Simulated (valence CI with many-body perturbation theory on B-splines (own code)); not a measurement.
## Cn⁹⁸⁺: what the settings do

Computed by valence CI with perturbative core correlation (CI+MBPT): four valence electrons over a frozen Dirac-Fock core [Ne], a basis of 6 s, 6 p, 5 d, 3 f, 1 g functions for each j, with the one-electron correlation potential Σ1 (screened to all orders), the two-electron term Σ2, the three-electron term Σ3, Breit, model QED; selected single and double excitations, second order for the rest, scaled by the run's own slope (own B-spline code, finite nucleus).

No measured spectrum was set against this ion. As an estimate, large intervals hold to a few tenths of a per cent, small ones and those within an open d or f shell to about a per cent. The start configuration was taken from a lighter ion of the sequence.

The reference run has the lowest level (3s^2 3p1/2^2) J=0 and an ionisation energy of 19337.5 eV. Its largest variational space holds 9997 state functions.

Levels are named by their leading jj configuration (3d3/2^4 stands for four electrons in 3d with j = 3/2), which in mixed levels can hold well under half, so a name can repeat and another be missing.

Changed runs:
A. core polarisation of operators on → off
B. lowest core n in screening and Σ2 1 → 3
C. QED terms on → off
D. start configuration 3s2 3p2 → 3s2 3p3 (bad on purpose)

Excitation energies of the reference run in × 10³ cm⁻¹, and shifts in cm⁻¹:

| Level | Reference | A | C |
| --- | --- | --- | --- |
| (3s^2 3p1/2 3p3/2) J=1 | 24057 | 0 | +3908 |
| (3s^2 3p1/2 3p3/2) J=2 | 24160 | 0 | +4033 |
| (3s 3p1/2^2 3p3/2) J=2 | 26724 | 0 | +151058 |
| (3s 3p1/2^2 3p3/2) J=1 | 27010 | 0 | +123438 |
| (3s^2 3p1/2 3d3/2) J=2 | 27064 | 0 | +60183 |
| (3s^2 3p1/2 3d3/2) J=1 | 27830 | 0 | +88262 |
| (3s 3p1/2^2 3d3/2) J=1 | 29809 | 0 | +207527 |
| (3s 3p1/2^2 3d3/2) J=2 | 29922 | 0 | +207376 |
| (3s^2 3p1/2 3d5/2) J=2 | 31744 | 0 | +47792 |
| (3s^2 3p1/2 3d5/2) J=3 | 31785 | 0 | +47353 |
| (3s 3p1/2^2 3d5/2) J=3 | 34422 | 0 | +198642 |
| (3s 3p1/2^2 3d5/2) J=2 | 34639 | 0 | +198770 |
| Ionisation energy (eV) | 19337.5 | 0 | +6.5 |

No effect on these energies: A.

Run B: It gave no result: the setting left no core shell for the response of the core. The program said: "need at least one array to concatenate".

Run D: It gave no result: the electrons of core and valence do not add up to the charge. The program said: "core and valence hold 15 electrons, the ion has 14".

Cost: 4 of the runs behind this (1 unconverged or failed) lasted 8.3 to 13 s of wall time each, on one thread of Arm Neoverse V1. The hosts were shared with other jobs, which can slow a run.
